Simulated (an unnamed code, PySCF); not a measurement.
This triplet is an excited state, 0.34 eV above the relaxed singlet at the level B3LYP-D3(BJ)/def2-TZVP // r2SCAN-D4/def2-SVP (PySCF).

Species: [Co(H2O)4(NH3)2]3+ (charge 3, multiplicity 3).

Problem. Give a relaxed geometry from the unnamed code with r2SCAN-D4/def2-SVP.

Solution. Several could match; the one computed here: the end point of this relaxation, one of several conformers.
Cartesian coordinates (Å) in one orientation:
```xyz
21

Co    -0.112     0.012    -0.051
O      0.743     1.463     0.967
H      1.621     1.313     1.375
H      0.564     2.423     1.024
O     -0.769    -0.732     1.769
H     -0.830    -0.177     2.573
H     -1.009    -1.633     2.068
O      0.771     0.760    -1.785
H      1.150     1.658    -1.864
H      0.994     0.325    -2.633
O      1.538    -1.103     0.196
H      2.334    -1.078    -0.373
H      1.735    -1.682     0.959
N     -0.925    -1.478    -1.057
H     -0.227    -2.232    -1.160
H     -1.235    -1.223    -2.009
H     -1.745    -1.898    -0.590
N     -1.757     1.115    -0.280
H     -1.795     1.562    -1.210
H     -1.819     1.874     0.417
H     -2.633     0.580    -0.172
```
